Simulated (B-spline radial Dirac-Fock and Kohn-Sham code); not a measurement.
The computed values come from a radial B-spline solver: ΔSCF Dirac-Fock with Breit, self-energy and vacuum polarisation, finite nucleus, configuration average. Free atoms and ions in their tabulated ground configurations, energies from the vacuum level.

Question: Order these levels by binding energy, lowest first.
A. Cs²⁺ 3p1/2
B. Nd³⁺ 3d3/2
C. Pa³⁺ 4d3/2
D. Np³⁺ 4d5/2
E. Nb⁴⁺ 3s
F. Sc⁷⁺ 2s

Answer: E (528.6 eV), F (654.0 eV), C (780.6 eV), D (805.6 eV), B (1040.1 eV), A (1094.3 eV).
